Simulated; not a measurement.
The barium ion Ba3+, configuration [Kr] 4d10 5s2 5p5. All-electron calculation, Dirac Kohn-Sham, PBE, spin-unpolarised, spherical densities, finite nucleus; open shells fill j = l - 1/2 first; Fermi nuclear charge, rms radius 4.8378 fm. Program: a radial shooting solver on a logarithmic mesh with Libxc functionals.

Unscreened Slater integrals over Kohn-Sham orbitals (hartree). Large and small components are both included.

integral,value
"F0(5p3/2,5p3/2)",0.48482
"F2(5p3/2,5p3/2)",0.26355
"F0(5p3/2,5p1/2)",0.49383
"G2(5p3/2,5p1/2)",0.26694
"F0(5p3/2,5s1/2)",0.51740
"G1(5p3/2,5s1/2)",0.34506
"F0(5p3/2,4d5/2)",0.60270
"F2(5p3/2,4d5/2)",0.17453
"G1(5p3/2,4d5/2)",0.050837
"G3(5p3/2,4d5/2)",0.049201
"F0(5p1/2,5p1/2)",0.50358
"F0(5p1/2,5s1/2)",0.52915
"G1(5p1/2,5s1/2)",0.36273
"F0(5p1/2,4d5/2)",0.62317
"G3(5p1/2,4d5/2)",0.055194
"F0(5s1/2,5s1/2)",0.56027
"F0(5s1/2,4d5/2)",0.68164
"G2(5s1/2,4d5/2)",0.080039
"F0(4d5/2,4d5/2)",1.1221
"F2(4d5/2,4d5/2)",0.57097
"F4(4d5/2,4d5/2)",0.38117

Timing: the calculation behind this took 0.13 s of wall time on one thread (processor not recorded).
